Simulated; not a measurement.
The numbers below are computed, except where a source is named.
Problem. The mean radii <r> (bohr) of the occupied orbitals of an atom or ion are listed with their occupations. Level of theory: scalar-relativistic Kohn-Sham, r2SCAN, spin-polarised, spherical densities, finite nucleus; meta-GGA in the generalised Kohn-Sham scheme; Fermi nuclear charge, rms radius of each element as measured or else 0.836 A^(1/3) + 0.57 fm (a radial shooting solver on a logarithmic mesh with Libxc functionals).

orbital  occ.      <r>
1s down     1  0.01366
1s up       1  0.01366
2s up       1  0.05732
2s down     1  0.05732
2p up       3  0.05340
2p down     3  0.05340
3s up       1   0.1478
3s down     1   0.1478
3p up       3   0.1520
3p down     3   0.1520
3d up       5   0.1384
3d down     5   0.1384
4s up       1   0.3199
4s down     1   0.3200
4p up       3   0.3442
4p down     3   0.3442
4d up       5   0.3572
4d down     5   0.3572
4f up       7   0.3534
4f down     7   0.3533
5s up       1   0.6627
5s down     1   0.6621
5p up       3   0.7382
5p down     3   0.7379
5d up       5   0.8412
5d down     4   0.8418
6s up       1    1.275
6s down     1    1.278

Name the element and its charge. Open shells, if any, are filled with parallel spins first.

Solution. Z = 92, uranium, charge +13: U13+ in [Xe] 4f14 5d9 6s2. The 1s radius gives Z: for a bare nucleus <r> = (2 gamma + 1)/(2Z) with gamma = sqrt(1 - (Z/c)^2), 0.01349 bohr for Z = 92, and screening makes it slightly larger (0.01366 here). The occupations add up to 79, and the charge is Z minus that.

Timing: the run behind this took 0.51 s (wall time) on one thread (processor not recorded).
